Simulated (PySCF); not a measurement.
Field gradients at the hydrogen positions

C6H12Se.
Cartesian coordinates in Å at the PBE0-D3(BJ)/def2-SVP level; atoms count from 1:
```xyz
19
C6H12Se angstrom
C      2.4722    1.2401    0.1411
C      1.4003    0.3040    0.6739
C      0.5435   -0.3131   -0.4245
C     -0.5243   -1.2341    0.1047
C     -1.7478   -1.5530   -0.6981
C     -1.8746   -0.7410    0.5601
Se    -2.4414    1.0906    0.3868
H      3.1604    0.7139   -0.5402
H      2.0257    2.0743   -0.4236
H      3.0754    1.6733    0.9533
H      0.7439    0.8488    1.3743
H      1.8677   -0.5019    1.2671
H      0.0699    0.4887   -1.0155
H      1.1869   -0.8760   -1.1241
H     -0.1358   -2.0534    0.7225
H     -1.8627   -1.0273   -1.6513
H     -2.1501   -2.5694   -0.6956
H     -2.3177   -1.2441    1.4234
H     -1.6920    1.5923    1.5513
```

Level: PBE0/pcSseg-1 (PySCF, non-relativistic); Q(2H) = 0.00286 b; rigid geometry, the same for H and D, with no vibrational averaging.

Task: Rank these positions by the coupling χzz of a deuteron there, largest first.
A. H14 (methylene hydrogen)
B. H16 (methylene hydrogen)
C. H10 (methyl hydrogen)
D. H19 (hydrogen on selenium)

Result: B (203 kHz), C (197 kHz), A (190 kHz), D (128 kHz).

Task: Give the electric field gradient Vzz (the principal value of largest size), its asymmetry and the 2H coupling at each hydrogen.

Result: 
```tsv
atom	bonded to	bond length (Å)	Vzz (au)	η	χzz (kHz)
H8	C1	1.102	0.2902	0.02	195
H9	C1	1.102	0.2897	0.02	195
H10	C1	1.101	0.2935	0.02	197
H11	C2	1.104	0.2853	0.03	192
H12	C2	1.104	0.2833	0.03	190
H13	C3	1.103	0.2792	0.05	188
H14	C3	1.105	0.2832	0.03	190
H15	C4	1.097	0.2962	0.09	199
H16	C5	1.095	0.3015	0.07	203
H17	C5	1.093	0.3065	0.07	206
H18	C6	1.093	0.3030	0.09	204
H19	Se7	1.473	0.1906	0.17	128
```

Task: Average by the element that carries the hydrogen.

Result: on C: 196 kHz over 11 positions, mean bond length 1.100 Å; on Se: 128 kHz over 1 position, mean bond length 1.473 Å.

Task: How does χzz go with the bond length over the 11 C–H bonds?

Result: A straight-line fit has a slope of -12.8 kHz for each 0.01 Å, with a correlation coefficient of -0.96, over lengths from 1.093 to 1.105 Å. The longer bonds have the smaller couplings here.

Task: A static deuteron (I = 1) shows a doublet split by (3/2)χ, (3/4)χ(1 + η) and (3/4)χ(1 − η) with the field along z, y and x of the gradient. What are these for H17?

Result: With |χ| = 206.0 kHz and η = 0.069: 309, 165 and 144 kHz, to first order and without motion.

The structure is a single PBE0-D3(BJ)/def2-SVP conformer in the gas phase; no vibrational or solvent corrections. The calculation is non-relativistic, for selenium too. With a basis this small, the couplings can be 20 % off.

The run behind these numbers computed NMR shieldings as well. Hardware: one thread of an Arm Neoverse V1, no GPU, on a shared host. Cost: 37 s.
